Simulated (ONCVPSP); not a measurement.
silicon (Si): ONCV pseudisation with PBE, scalar-relativistic reference atom.

Input for ONCVPSP 4.0.1:

```
# ATOM AND REFERENCE CONFIGURATION
# atsym  z   nc   nv     iexc    psfile
  Si 14.00    3    2        4      upf
#
#   n    l    f
    1    0    2.00
    2    0    2.00
    2    1    6.00
    3    0    2.00
    3    1    2.00
#
# PSEUDOPOTENTIAL AND OPTIMIZATION
# lmax
    2
#
#   l,   rc,      ep,       ncon, nbas, qcut
    0    1.85    0.00    4    7    3.70
    1    1.85    0.00    4    7    3.50
    2    2.40    0.35    4    7    4.20
#
# LOCAL POTENTIAL
# lloc, lpopt,  rc(5),   dvloc0
    1    5    1.85    0.00
#
# VANDERBILT-KLEINMAN-BYLANDER PROJECTORs
# l, nproj, debl
    0    2    3.50
    1    0    3.90
    2    2    3.40
#
# MODEL CORE CHARGE
# icmod, fcfact, rcfact
    3    5.25    1.75
#
# LOG DERIVATIVE ANALYSIS
# epsh1, epsh2, depsh
   -2.00    5.00    0.02
#
# OUTPUT GRID
# rlmax, drl
    6.00    0.01
#
# TEST CONFIGURATIONS
# ncnf
    4
# nvcnf
#   n    l    f
    2
    3    0    2.00
    3    1    1.00
#
    2
    3    0    2.00
    3    1    0.00
#
    2
    3    0    1.00
    3    1    0.00
#
    2
    3    0    1.00
    3    1    2.00
#
```

Command:

```bash
oncvpsp.x < Si.dat > Si.out
```

Resulting log (shortened: citation, most of the input echo, consistency checks and plot data are left out):

```
ONCVPSP  (Optimized Norm-Conservinng Vanderbilt PSeudopotential)
scalar-relativistic version 4.0.1

#   n    l    f        energy (Ha)
    1    0    2.00    -6.5631993E+01
    2    0    2.00    -5.1265474E+00
    2    1    6.00    -3.5117357E+00
    3    0    2.00    -3.9736459E-01
    3    1    2.00    -1.4998149E-01

Reference configufation results
  iterations    26
  all-electron total energy (Ha)   -2.89836820D+02

Begin loop to  construct optimized pseudo wave functions
and semi-local pseudopoentials for all angular momenta

   Wellstate for l =  0  n =  5
     eigenvalue =   3.1026
     asymptotic potential =   3.6026
     half-point radius =  3.1637

Calculating optimized projector #   1

 for l=   0

    Fraction of norm inside rc  0.399150
    Optimizing pswf for qcut=   3.70 a_B^-1,  ecut=   6.86 Ha
    Residual kinetic energy error=  1.48D-03 Ha

    Energy error per electron        Cutoff
         Ha          eV             Ha
         0.01000     0.27211        4.65
         0.00100     0.02721        7.61
         0.00010     0.00272       28.71
         0.00001     0.00027       35.77

Calculating optimized projector #   2

 for l=   0

    Fraction of norm inside rc  0.131395
    Optimizing pswf for qcut=   3.70 a_B^-1,  ecut=   6.86 Ha
    Residual kinetic energy error=  7.43D-02 Ha

    Energy error per electron        Cutoff
         Ha          eV             Ha
         0.01000     0.27211        9.80
         0.00100     0.02721       33.83
         0.00010     0.00272       44.89
         0.00001     0.00027       51.00

Calculating optimized projector #   1

 for l=   1

    Fraction of norm inside rc  0.224902
    Optimizing pswf for qcut=   3.50 a_B^-1,  ecut=   6.13 Ha
    Residual kinetic energy error=  2.22D-04 Ha

    Energy error per electron        Cutoff
         Ha          eV             Ha
         0.01000     0.27211        2.05
         0.00100     0.02721        3.12
         0.00010     0.00272        8.08
         0.00001     0.00027       31.03

   Wellstate for l =  2  n =  4
     eigenvalue =   0.3500
     asymptotic potential =   0.8500
     half-point radius =  8.9501

   Wellstate for l =  2  n =  6
     eigenvalue =   3.7500
     asymptotic potential =   4.2500
     half-point radius =  4.1165

Calculating optimized projector #   1

 for l=   2

    Fraction of norm inside rc  0.196560
    Optimizing pswf for qcut=   4.20 a_B^-1,  ecut=   8.83 Ha
    Residual kinetic energy error=  2.66D-04 Ha

    Energy error per electron        Cutoff
         Ha          eV             Ha
         0.01000     0.27211        4.66
         0.00100     0.02721        7.32
         0.00010     0.00272       13.98
         0.00001     0.00027       28.33

Calculating optimized projector #   2

 for l=   2

    Fraction of norm inside rc  0.222744
    Optimizing pswf for qcut=   4.20 a_B^-1,  ecut=   8.83 Ha
    Residual kinetic energy error=  1.07D-01 Ha

    Energy error per electron        Cutoff
         Ha          eV             Ha
         0.01000     0.27211       20.81
         0.00100     0.02721       37.73
         0.00010     0.00272       43.37
         0.00001     0.00027       57.74

Construct Vanderbilt / Kleinmman-Bylander projectors

B matrix Hermiticity error, ll=   0
   1   2   -1.5922E-04

  Orthonormal projector coefficients  4.5608E+00  7.1343E-01

B matrix Hermiticity error, ll=   2
   1   2    1.2698E-05

  Orthonormal projector coefficients -3.0706E+00 -7.8749E-01

Model core correction analysis
  based on d2Exc/dn_idn_j

d2excae - all-electron derivatives

   -3.640456D-02   -2.812840D-02
   -2.812867D-02   -2.725833D-02

d2excps - pseudofunction derivatives with no core correction

   -3.914863D-02   -2.942402D-02
   -2.942669D-02   -2.776912D-02

rms 2nd derivative error    1.669904E-03

rmatch, rhocmatch    1.1982    0.6675

Teter function model core charge with specified parameters

d2excps - pseudofunction derivatives with core correction

   -2.979882D-02   -2.461648D-02
   -2.461631D-02   -2.529887D-02

rms 2nd derivative error    4.246926E-03

Pseudoatom total energy   -3.822663

Diagnostic tests using Vanderbilt-Kleinman-Bylander pseudopotentials
  1 or more projectors used as specified by nproj input data

   l    rcore       rmatch      e in        delta e   norm test  slope test

   0   1.8542871   1.9105873  -0.3973646  -0.0000018   1.0000170   1.0000436
   0   1.8542871   1.9105873   3.1026354   0.0000453   1.0002211   1.0002211

   1   1.8542871   1.9105873  -0.1499815   0.0000004   1.0000025   0.9999998

   2   2.4126156   2.4858678   0.3500000   0.0000020   0.9999981   0.9999981
   2   2.4126156   2.4858678   3.7500000   0.0000115   0.9999954   0.9999954

 Testing for bound ghosts
   n   l    E NL Schr. Eq   E Basis Diag.   E Cutoff

   1   0       -0.397366       -0.393445     54.31

 Testing for highly-localized positive-energy ghosts
       l    <radius>/rc     E Basis Diag.   E Cutoff

Test configuration 0

   n   l     f        eae           eps        diff
   1   0  2.0000  -65.63199305
   2   0  2.0000   -5.12654738
   2   1  6.0000   -3.51173570
   3   0  2.0000   -0.39736459   -0.39736636   -1.77D-06
   3   1  2.0000   -0.14998149   -0.14998112    3.63D-07

    Total energies and differences
      AE_ref= -2.89836820D+02  AE_tst= -2.89836820D+02  dif=  0.00D+00
      PS_ref= -3.82266346D+00  PS_tst= -3.82266346D+00  dif= -3.11D-15
      PSP excitation error=  3.11D-15

Test configuration 1

   n   l     f        eae           eps        diff
   1   0  2.0000  -65.98789348
   2   0  2.0000   -5.47570426
   2   1  6.0000   -3.86146401
   3   0  2.0000   -0.69950321   -0.70023625   -7.33D-04
   3   1  1.0000   -0.42834919   -0.42901966   -6.70D-04

    Total energies and differences
      AE_ref= -2.89836820D+02  AE_tst= -2.89552380D+02  dif=  2.84D-01
      PS_ref= -3.82266346D+00  PS_tst= -3.53802208D+00  dif=  2.85D-01
      PSP excitation error= -2.01D-04

Test configuration 2

   n   l     f        eae           eps        diff
   1   0  2.0000  -66.43699071
   2   0  2.0000   -5.90942986
   2   1  6.0000   -4.29635628
   3   0  2.0000   -1.04868596   -1.05403469   -5.35D-03

    Total energies and differences
      AE_ref= -2.89836820D+02  AE_tst= -2.88964655D+02  dif=  8.72D-01
      PS_ref= -3.82266346D+00  PS_tst= -2.94779918D+00  dif=  8.75D-01
      PSP excitation error= -2.70D-03

Test configuration 3

   n   l     f        eae           eps        diff
   1   0  2.0000  -67.01663042
   2   0  2.0000   -6.46352154
   2   1  6.0000   -4.85157200
   3   0  1.0000   -1.45115744   -1.47044358   -1.93D-02

    Total energies and differences
      AE_ref= -2.89836820D+02  AE_tst= -2.87716225D+02  dif=  2.12D+00
      PS_ref= -3.82266346D+00  PS_tst= -1.68789378D+00  dif=  2.13D+00
      PSP excitation error= -1.42D-02

Test configuration 4

   n   l     f        eae           eps        diff
   1   0  2.0000  -66.04811752
   2   0  2.0000   -5.53439407
   2   1  6.0000   -3.91967389
   3   0  1.0000   -0.72644023   -0.72808508   -1.64D-03
   3   1  2.0000   -0.45152759   -0.45233992   -8.12D-04

    Total energies and differences
      AE_ref= -2.89836820D+02  AE_tst= -2.89279311D+02  dif=  5.58D-01
      PS_ref= -3.82266346D+00  PS_tst= -3.26449951D+00  dif=  5.58D-01
      PSP excitation error= -6.55D-04
```

The run took about 2.6 s on one core of a shared server CPU.
